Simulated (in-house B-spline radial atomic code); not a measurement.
Orbital energies and mean radii along the 65-electron series, configuration 1s2 2s2 2p6 3s2 3p6 3d10 4s2 4p6 4d10 4f14 5s2 5p1/2(2) 5p3/2(1). The effective charge is n√(-2ε), a non-relativistic measure. Computed with a radial B-spline atomic code at the basis-set limit: Dirac-Hartree-Fock, jj configuration that fills j = l - 1/2 first, finite nuclei.

```json
{"ion": "W9+", "Z": "74", "energy of 4f5/2 (Eh)": "-7.0282", "mean radius of 4f5/2 (bohr)": "0.57629", "energy of 4p3/2 (Eh)": "-21.734", "mean radius of 4p3/2 (bohr)": "0.48744", "energy of 4d3/2 (Eh)": "-15.469", "mean radius of 4d3/2 (bohr)": "0.5043", "effective charge of 4f5/2": "14.997"}
{"ion": "Re10+", "Z": "75", "energy of 4f5/2 (Eh)": "-8.2761", "mean radius of 4f5/2 (bohr)": "0.55242", "energy of 4p3/2 (Eh)": "-23.472", "mean radius of 4p3/2 (bohr)": "0.47767", "energy of 4d3/2 (Eh)": "-17.026", "mean radius of 4d3/2 (bohr)": "0.49237", "effective charge of 4f5/2": "16.274"}
{"ion": "Os11+", "Z": "76", "energy of 4f5/2 (Eh)": "-9.5988", "mean radius of 4f5/2 (bohr)": "0.53099", "energy of 4p3/2 (Eh)": "-25.291", "mean radius of 4p3/2 (bohr)": "0.46818", "energy of 4d3/2 (Eh)": "-18.662", "mean radius of 4d3/2 (bohr)": "0.48088", "effective charge of 4f5/2": "17.526"}
{"ion": "Ir12+", "Z": "77", "energy of 4f5/2 (Eh)": "-10.995", "mean radius of 4f5/2 (bohr)": "0.51159", "energy of 4p3/2 (Eh)": "-27.187", "mean radius of 4p3/2 (bohr)": "0.45898", "energy of 4d3/2 (Eh)": "-20.373", "mean radius of 4d3/2 (bohr)": "0.46983", "effective charge of 4f5/2": "18.757"}
{"ion": "Pt13+", "Z": "78", "energy of 4f5/2 (Eh)": "-12.462", "mean radius of 4f5/2 (bohr)": "0.49389", "energy of 4p3/2 (Eh)": "-29.16", "mean radius of 4p3/2 (bohr)": "0.45005", "energy of 4d3/2 (Eh)": "-22.158", "mean radius of 4d3/2 (bohr)": "0.45921", "effective charge of 4f5/2": "19.97"}
{"ion": "Au14+", "Z": "79", "energy of 4f5/2 (Eh)": "-14", "mean radius of 4f5/2 (bohr)": "0.47763", "energy of 4p3/2 (Eh)": "-31.208", "mean radius of 4p3/2 (bohr)": "0.4414", "energy of 4d3/2 (Eh)": "-24.017", "mean radius of 4d3/2 (bohr)": "0.44899", "effective charge of 4f5/2": "21.166"}
{"ion": "Hg15+", "Z": "80", "energy of 4f5/2 (Eh)": "-15.608", "mean radius of 4f5/2 (bohr)": "0.46263", "energy of 4p3/2 (Eh)": "-33.33", "mean radius of 4p3/2 (bohr)": "0.43302", "energy of 4d3/2 (Eh)": "-25.948", "mean radius of 4d3/2 (bohr)": "0.43917", "effective charge of 4f5/2": "22.349"}
{"ion": "Tl16+", "Z": "81", "energy of 4f5/2 (Eh)": "-17.285", "mean radius of 4f5/2 (bohr)": "0.44872", "energy of 4p3/2 (Eh)": "-35.526", "mean radius of 4p3/2 (bohr)": "0.42491", "energy of 4d3/2 (Eh)": "-27.951", "mean radius of 4d3/2 (bohr)": "0.42973", "effective charge of 4f5/2": "23.519"}
{"ion": "Pb17+", "Z": "82", "energy of 4f5/2 (Eh)": "-19.03", "mean radius of 4f5/2 (bohr)": "0.43576", "energy of 4p3/2 (Eh)": "-37.793", "mean radius of 4p3/2 (bohr)": "0.41704", "energy of 4d3/2 (Eh)": "-30.025", "mean radius of 4d3/2 (bohr)": "0.42065", "effective charge of 4f5/2": "24.677"}
{"ion": "Bi18+", "Z": "83", "energy of 4f5/2 (Eh)": "-20.843", "mean radius of 4f5/2 (bohr)": "0.42365", "energy of 4p3/2 (Eh)": "-40.133", "mean radius of 4p3/2 (bohr)": "0.40943", "energy of 4d3/2 (Eh)": "-32.17", "mean radius of 4d3/2 (bohr)": "0.41191", "effective charge of 4f5/2": "25.826"}
{"ion": "Po19+", "Z": "84", "energy of 4f5/2 (Eh)": "-22.723", "mean radius of 4f5/2 (bohr)": "0.41229", "energy of 4p3/2 (Eh)": "-42.545", "mean radius of 4p3/2 (bohr)": "0.40205", "energy of 4d3/2 (Eh)": "-34.385", "mean radius of 4d3/2 (bohr)": "0.4035", "effective charge of 4f5/2": "26.965"}
{"ion": "At20+", "Z": "85", "energy of 4f5/2 (Eh)": "-24.669", "mean radius of 4f5/2 (bohr)": "0.40162", "energy of 4p3/2 (Eh)": "-45.027", "mean radius of 4p3/2 (bohr)": "0.3949", "energy of 4d3/2 (Eh)": "-36.67", "mean radius of 4d3/2 (bohr)": "0.3954", "effective charge of 4f5/2": "28.096"}
{"ion": "Rn21+", "Z": "86", "energy of 4f5/2 (Eh)": "-26.682", "mean radius of 4f5/2 (bohr)": "0.39155", "energy of 4p3/2 (Eh)": "-47.581", "mean radius of 4p3/2 (bohr)": "0.38798", "energy of 4d3/2 (Eh)": "-39.025", "mean radius of 4d3/2 (bohr)": "0.3876", "effective charge of 4f5/2": "29.22"}
{"ion": "Fr22+", "Z": "87", "energy of 4f5/2 (Eh)": "-28.76", "mean radius of 4f5/2 (bohr)": "0.38203", "energy of 4p3/2 (Eh)": "-50.205", "mean radius of 4p3/2 (bohr)": "0.38126", "energy of 4d3/2 (Eh)": "-41.449", "mean radius of 4d3/2 (bohr)": "0.38009", "effective charge of 4f5/2": "30.337"}
{"ion": "Ra23+", "Z": "88", "energy of 4f5/2 (Eh)": "-30.905", "mean radius of 4f5/2 (bohr)": "0.37302", "energy of 4p3/2 (Eh)": "-52.899", "mean radius of 4p3/2 (bohr)": "0.37475", "energy of 4d3/2 (Eh)": "-43.943", "mean radius of 4d3/2 (bohr)": "0.37283", "effective charge of 4f5/2": "31.448"}
{"ion": "Ac24+", "Z": "89", "energy of 4f5/2 (Eh)": "-33.114", "mean radius of 4f5/2 (bohr)": "0.36447", "energy of 4p3/2 (Eh)": "-55.664", "mean radius of 4p3/2 (bohr)": "0.36844", "energy of 4d3/2 (Eh)": "-46.506", "mean radius of 4d3/2 (bohr)": "0.36584", "effective charge of 4f5/2": "32.552"}
{"ion": "Th25+", "Z": "90", "energy of 4f5/2 (Eh)": "-35.389", "mean radius of 4f5/2 (bohr)": "0.35634", "energy of 4p3/2 (Eh)": "-58.499", "mean radius of 4p3/2 (bohr)": "0.36231", "energy of 4d3/2 (Eh)": "-49.138", "mean radius of 4d3/2 (bohr)": "0.35908", "effective charge of 4f5/2": "33.652"}
```

Task: How does the screening of 4f5/2 change?

Result: Z less the effective charge goes from 59.00 at Z = 74 to 56.35 at Z = 90; as the effective charge is taken from the energy by the non-relativistic formula, relativistic binding enters this too.

Run times: 17 timed runs behind this took 0.83 to 2.5 s of wall time each (median 1.2 s), on one thread (processor not recorded).
